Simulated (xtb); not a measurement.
xtb input:

```bash
xtb mol.xyz --gfn 1 --sp --chrg 0 --uhf 1
```
mol.xyz:
```
17

C      2.79689069     0.10874318     0.49239640
C      1.93783186    -0.39714014    -0.60924545
C      0.59478421     0.18722853    -0.87227155
C     -0.47989701    -0.25555757     0.14412279
C     -1.84026851     0.35960568    -0.14883630
O     -2.82835671     0.01505402     0.81672645
H      3.83713715    -0.19879892     0.37164184
H      2.47174976    -0.26083583     1.47759444
H      2.76714374     1.20157876     0.55168423
H      2.19185876    -1.34195939    -1.07523458
H      0.25766832    -0.08216417    -1.87779956
H      0.65701252     1.28235898    -0.84231055
H     -0.17577421     0.02478242     1.15539527
H     -0.56177293    -1.34810652     0.12683045
H     -2.16937533     0.07937540    -1.15832667
H     -1.77387591     1.44882684    -0.11973230
H     -2.93096570    -0.94276774     0.81945068
```

Predict the final energy.

-21.13282 Eh (GFN1-xTB).
